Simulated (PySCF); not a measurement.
## A survey of 29Si NMR shifts

- shieldings: GIAO PBE0/pcSseg-1
- geometry: GFN2-xTB
- program: PySCF 2.14
- relativity neglected, isolated molecule, one averaged value for each set of equivalent atoms, one conformer

Shieldings were converted by a linear fit to measured shifts: 29Si (scatter 8.9 ppm rms, 25.8 ppm with the 6 outliers that the fit left out vs TMS, solution or neat liquid). A few per cent of atoms miss by over 2 rms, more outside the fitted compound classes.

Question: Give the 29Si shifts of `Nc1ccsc1S[SiH3]`, `N#CC1=C[SiH2][C@]1(F)C[SiH3]`, `N#C[C@@H]1S[C@H]1CS[SiH3]`, `FC(F)[C@H]1CCO[SiH2]O1`, `[SiH3]N1C[SiH2]N([SiH2]Cl)[SiH2]1`.

Answer: 
```tsv
compound	environment	δ (ppm)
Nc1ccsc1S[SiH3]	silicon bonded to S, 3 H	-49.0
[N:1]#[C:2][C:3]1=[CH:4][SiH2:5][C@:6]1([F:7])[CH2:8][SiH3:9]	Si5: silicon bonded to 2 C, 2 H, in a 4-membered ring	-31.1
[N:1]#[C:2][C:3]1=[CH:4][SiH2:5][C@:6]1([F:7])[CH2:8][SiH3:9]	Si9: silicon bonded to C, 3 H	-68.6
N#C[C@@H]1S[C@H]1CS[SiH3]	silicon bonded to S, 3 H	-50.5
FC(F)[C@H]1CCO[SiH2]O1	silicon bonded to 2 O, 2 H, in a 6-membered ring	-33.3
[SiH3:1][N:2]1[CH2:3][SiH2:4][N:5]([SiH2:6][Cl:7])[SiH2:8]1	Si8: silicon bonded to 2 N, 2 H, in a 5-membered ring	-21.8
[SiH3:1][N:2]1[CH2:3][SiH2:4][N:5]([SiH2:6][Cl:7])[SiH2:8]1	Si4: silicon bonded to C, N, 2 H, in a 5-membered ring	-23.1
[SiH3:1][N:2]1[CH2:3][SiH2:4][N:5]([SiH2:6][Cl:7])[SiH2:8]1	Si6: silicon bonded to Cl, N, 2 H	-24.6
[SiH3:1][N:2]1[CH2:3][SiH2:4][N:5]([SiH2:6][Cl:7])[SiH2:8]1	Si1: silicon bonded to N, 3 H	-51.4
```

Question: Order these by 29Si shift, lowest first.
A. [SiH3]SCc1cnsc1
B. O=C(OC(F)(F)F)[SiH2]F
C. FC[C@@H]1O[SiH2]O[C@H]1CF
D. N#CC[Si@@H]1CSCS1
E. CO[SiH2]C(OC)=C(F)F

Answer: A (-53.6 ppm, silicon bonded to S, 3 H), E (-40.1 ppm, silicon bonded to C, O, 2 H), B (-21.3 ppm, silicon bonded to C, F, 2 H), C (-6.1 ppm, silicon bonded to 2 O, 2 H, in a 5-membered ring), D (12.1 ppm, silicon bonded to 2 C, S, H, in a 5-membered ring).

Time and hardware: 10 timed runs behind this (PBE0/pcSseg-1 NMR shielding; inputs of 11 to 19 atoms) took 29 s to 2.2 min of wall time each (median 61 s), on one thread of various Arm Neoverse and Intel Xeon processors (where recorded). Some hosts were shared, so the times are rough.
